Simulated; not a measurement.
Consider the formal exchange of groups at a Ge–C bond: `[CH3][GeH2][CH3]` + `BC` → `B[CH2][GeH2][CH3]` + CH₄.

Calculated with an electronic-structure code (gas phase, PBE0-D4/def2-TZVP geometries, no zero-point term in ΔE). CBS: MP2 limit from def2 TZ/QZ plus the TZ coupled-cluster correction, frozen cores. This one scheme is used for every species. Functionals use def2-TZVPP. B3LYP here is the variant with VWN-RPA as its local correlation; programs differ in this. For Ge outer-core shells are correlated without core-valence functions, which leaves a few kJ/mol of doubt a bond. Scalar relativity is left out up to krypton. One conformer a species, not always the lowest.

| level | ΔE (kJ/mol) | difference from CCSD(T)/CBS |
| --- | --- | --- |
| PBE-D4 | -30.7 | -2.8 |
| r2SCAN-D4 | -28.8 | -0.9 |
| PBE0-D4 | -28.0 | -0.1 |
| B3LYP-D4 | -25.3 | 2.6 |
| ωB97X-V | -22.4 | 5.5 |
| ωB97M-V | -25.7 | 2.2 |
| B2PLYP | -23.5 | 4.4 |
| PBE | -27.6 | 0.3 |
| r2SCAN | -27.9 | 0.0 |
| PBE0 | -25.2 | 2.7 |
| B3LYP | -20.3 | 7.6 |
| HF/def2-TZVPP | -9.4 | 18.5 |
| MP2/def2-TZVPP | -30.2 | -2.3 |
| SCS-MP2/def2-TZVPP | -25.8 | 2.1 |
| CCSD/def2-TZVPP | -24.0 | 3.9 |
| CCSD(T)/def2-TZVPP | -27.5 | 0.4 |
| HF/def2-QZVPP | -9.1 | 18.8 |
| MP2/def2-QZVPP | -30.3 | -2.4 |
| SCS-MP2/def2-QZVPP | -25.6 | 2.3 |
| HF/CBS(def2) | -9.0 | 18.9 |
| MP2/CBS(def2) | -30.6 | -2.7 |
| CCSD/CBS(def2) | -24.4 | 3.5 |
| CCSD(T)/CBS | -27.9 | 0 |

Largest T1 diagnostic among the species: 0.011.

The D4 term adds −5.0 kJ/mol with B3LYP and −2.8 kJ/mol with PBE0; it sums over pairs of atoms, weighted by their polarisabilities, and B3LYP, whose exchange is more repulsive, gets the larger term. In def2-TZVPP, CCSD(T) changes the Hartree–Fock value by −18.2 kJ/mol (the triples alone add −3.5 kJ/mol) and MP2 changes it by −20.9 kJ/mol.

CCSD(T)/CBS has its own doubt, a few kJ/mol and more with outer-core shells, so smaller differences from it don't rank the levels.

Wall times of runs on species here (5 to 13 atoms): PBE-D4/def2-TZVPP single point (4 runs), 0.3 to 3.9 s each on 2 to 4 threads; B3LYP-D4/def2-TZVPP single point (4 runs), 0.4 to 9 s each on 2 to 4 threads; CCSD(T)/def2-TZVPP single point (4 runs), 0.55 s to 3.1 min each on 2 to 4 threads, plus one NVIDIA H100 GPU for one of the runs; PBE0-D4/def2-TZVP vibrational analysis (3 runs), 1.7 s to 4.2 min each on 2 threads. The processor was Arm Neoverse V2 (where recorded). Some hosts and some GPUs were shared with other jobs. The program was a development build.
